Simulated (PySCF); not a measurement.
# Core-level binding energies of GaH2(iPr)

Compound: GaH2(iPr), C3H9Ga.
Structure used (PBE0-D3(BJ)/def2-SVP), in Å, numbered top down from 1:
```
atom  x, y, z in Å
Ga1    1.2969    1.3560   -0.0356
H2     2.8704    1.4141    0.0627
H3     0.4814    2.7079   -0.0997
C4     0.2871   -0.3583   -0.0460
C5    -0.6659   -0.4329   -1.2373
C6    -0.4645   -0.5128    1.2771
H7     1.0249   -1.1753   -0.1266
H8    -0.1379   -0.3970   -2.2041
H9    -1.3920    0.3977   -1.2289
H10   -1.2504   -1.3707   -1.2219
H11   -1.0426   -1.4546    1.2978
H12    0.2100   -0.5325    2.1491
H13   -1.1867    0.3063    1.4356
```

Theory: delta-SCF UKS SCAN, pcX-2 on the ionised atom, pcseg-1 elsewhere, spin-free X2C in PySCF 2.14.0. Binding energies are ΔSCF values: E(core-ionised, relaxed orbitals) − E(ground state) at a fixed geometry, referred to the vacuum level.

Question: Give the core binding energies atom by atom.

Answer: 
```csv
atom(s),environment,level,binding energy (eV),above the level's lowest (eV),count
C5/C6,carbon bonded to C and 3 H,C 1s,290.53,+0.63,2
C4,"carbon bonded to 2 C, Ga and H",C 1s,289.90,0.00,1
```

The listed C 1s values span 0.63 eV, from C4 (bonded to 2 C, H and Ga) to C5/C6 (bonded to C and 3 H).

Question: Express the binding energy of C 1s of C4 in atomic units and per mole.

Answer: 289.90 eV = 10.6536 Eh = 27971 kJ/mol.

Topologically equivalent atoms share the value of their first member; where this conformer doesn't relate them by symmetry, their own values could differ. No level of gallium is listed. Geometry: PBE0-D3(BJ)/def2-SVP, one conformer, isolated molecule.

Cost: the PySCF run behind this (13 atoms in its input) took 15 s of wall time on one thread of Arm Neoverse V1, with a peak memory of 0.46 GiB. The host was shared with other jobs, which can slow a run.
